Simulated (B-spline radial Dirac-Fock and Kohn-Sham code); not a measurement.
# Compton profile of Fm⁵⁺

System: Fm⁵⁺, configuration [Rn] 5f9.

The computed values come from a radial B-spline solver: the impulse approximation on Dirac-Fock orbitals of the configuration average with a finite nucleus. pz is in atomic units of momentum; subshell profiles are per electron, for a selection of subshells; open shells are spread over both j values by their weights.

```csv
pz,J total,J 3p3/2,J 4f5/2,J 5d3/2,J 6p3/2
0,8.871,0.0341,0.0404,0.119,0.346
0.2,8.829,0.0341,0.0404,0.119,0.346
0.3,8.773,0.0341,0.0404,0.119,0.344
0.4,8.691,0.0341,0.0404,0.119,0.341
0.5,8.581,0.0341,0.0404,0.119,0.334
0.6,8.441,0.0341,0.0404,0.119,0.323
0.8,8.079,0.0341,0.0404,0.119,0.289
1,7.638,0.0341,0.0404,0.119,0.239
1.2,7.168,0.0341,0.0404,0.119,0.183
1.4,6.720,0.0341,0.0404,0.118,0.130
1.6,6.324,0.0341,0.0404,0.117,0.0864
1.8,5.986,0.0341,0.0404,0.115,0.0556
2,5.698,0.0341,0.0404,0.112,0.0364
2.5,5.086,0.0340,0.0404,0.101,0.0207
3,4.492,0.0340,0.0404,0.0850,0.0200
4,3.361,0.0336,0.0402,0.0490,0.0128
5,2.582,0.0330,0.0396,0.0225,0.00478
7,1.847,0.0305,0.0360,0.00604,0.00211
10,1.213,0.0240,0.0256,0.00495,0.000977
15,0.6148,0.0113,0.00995,0.00105,0.000231
20,0.3553,0.00403,0.00319,0.000414,0.000156
30,0.1460,0.00150,0.000323,0.000286,2.01e-05
40,0.07157,0.00134,4.06e-05,0.000102,1.59e-05
60,0.02395,0.000481,1.33e-06,1.08e-05,6.69e-06
100,0.005966,4.30e-05,< 1e-6,< 1e-6,< 1e-6
```

J(0) = 8.871. The 6p3/2 subshell gives the largest part, 16 %.

Mean momentum ⟨p⟩ by subshell (a.u.): 1s1/2 132, 2s1/2 46.8, 2p1/2 60.3, 2p3/2 45.6, 3s1/2 22.8, 3p1/2 27.1, 3p3/2 22.7, 3d3/2 27.3, 3d5/2 26.0, 4s1/2 12.3, 4p1/2 13.8, 4p3/2 12.1, 4d3/2 13.6, 4d5/2 13.1, 4f5/2 14.5, 4f7/2 14.3, 5s1/2 6.35, 5p1/2 6.86, 5p3/2 6.01, 5d3/2 6.20, 5d5/2 5.96, 5f5/2 5.22, 5f7/2 5.10, 6s1/2 2.82, 6p1/2 2.93, 6p3/2 2.48.
